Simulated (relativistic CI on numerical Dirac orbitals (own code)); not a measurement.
## What each ingredient does to the levels of U⁴⁵⁺

Base calculation: Dirac-Coulomb-Breit CI, orbitals from a KLI potential per configuration, model QED (radiative potential, 1s self-energy scaled to tabulated hydrogen-like ionisation energies), unscaled Slater integrals.

Configuration list (outside the closed core [Ar] 3d10): 4s2 4p6 4d10 4f, 4s2 4p6 4d9 4f2, 4s2 4p5 4d10 4f2, 4s2 4p6 4d10 5s, 4s2 4p6 4d10 5p, 4s 4p6 4d10 4f2, 4s2 4p4 4d10 4f3, 4s2 4p6 4d10 5d, 4s2 4p6 4d9 4f 5s, 4s2 4p6 4d8 4f2 5s, 4s2 4p6 4d10 5f, 4s2 4p6 4d9 5s2, 4s2 4p6 4d9 4f 5p, 4p6 4d10 4f3, 4s2 4p6 4d9 5s 5p, 4s2 4p6 4d10 5g. Levels of other configurations are missing.

Variants: (1) configuration mixing switched off; (2) non-relativistic limit. Shifts of the energy above 4s2 4p6 4d10 4f 2F°_5/2, in cm⁻¹, for the lowest level and the first level of each name with at least 55 % of one term (blank where a level changes its place among those of its configuration and J or its character, or is not in the variant):

```csv
Level,Base,Δ(1),Δ(2)
4s2 4p6 4d10 4f 2F°_5/2,0,0,0
4s2 4p6 4d10 4f 2F°_7/2,123109,-11,-123108
4s2 4p6 4d9 4f2 4F_3/2,2286270,-5970,-67251
4s2 4p6 4d9 4f2 4P_1/2,2402659,-5214,
4s2 4p6 4d9 4f2 4K_15/2,2432743,-6520,-156547
4s2 4p6 4d9 4f2 2D_3/2,2487711,-5762,-181107
4s2 4p6 4d9 4f2 4I_15/2,2552131,-6510,
4s2 4p6 4d9 4f2 2K_15/2,2632507,-6507,
```

At this charge energies of transitions that change n are usually good to better than 1 %, and those within a shell (Δn = 0) to a few per cent.

Ionisation energy from one configuration of each of the two ions, the ground ones as tabulated or assumed: base 2214.43 eV. The NIST ASD value (theoretical) is 2220 ± 110 eV.

LS names give the leading component of a level, which can be under half, so a name can repeat, a term be missing and a line seem to break the LS rules.

Cost: 3 timed runs behind this needed 2.7 to 3.3 s of wall time each, on one thread (processor not recorded).
